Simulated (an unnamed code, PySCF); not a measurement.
Reaction R1 → P1 + 0.5 P2, each structure at its B3LYP-D3(BJ)/def2-TZVP stationary point, reached from a drawn start (curvature not checked).
R1, C3H9Al (SMILES [CH3][Al]([CH3])[CH3]) (charge 0, multiplicity 1, Z-matrix in Å and degrees):
```
Al
C 1 1.9619
H 2 1.0921 1 113.39
H 2 1.0943 3 108.05 1 124.30
H 2 1.0962 3 107.18 4 113.88
C 1 1.9624 2 121.44 3 -13.00
H 6 1.0921 1 113.42 2 3.19
H 6 1.0951 7 107.69 1 -123.31
H 6 1.0954 7 107.54 8 -113.78
C 1 1.9625 2 119.88 3 167.31
H 10 1.0923 1 113.22 2 9.94
H 10 1.0943 11 107.92 1 -124.12
H 10 1.0960 11 107.19 12 -113.83
```
P1: C2H6Al (SMILES [CH3][Al][CH3]), charge 0, multiplicity 2.
P2: C2H6 (SMILES CC), charge 0, multiplicity 1.

P less R. No zero-point or thermal terms; singlets are restricted closed shells; open shells are unrestricted.

Cores are frozen in the correlated methods. CBS: X⁻³ extrapolation of the correlation energy, Hartree–Fock from the larger set.

Run with the unnamed code (Gaussian basis) for Hartree–Fock, density functionals and correlated methods; PySCF for the D3/D4 terms. All values are computed, each at the level named.

Task: Give the reaction energy at the level B2PLYP-D4/def2-TZVPPD.

Result: 150 kJ/mol

Task: Give the reaction energy at the level MP2/CBS(aug-cc-pV(T+d)Z, aug-cc-pV(Q+d)Z) + ΔCCSD(T)/aug-cc-pV(T+d)Z.

Result: 159 kJ/mol

Task: Give the reaction energy at the level PBE0/def2-TZVPPD.

Result: 141 kJ/mol

The unnamed code is a first-principles code.
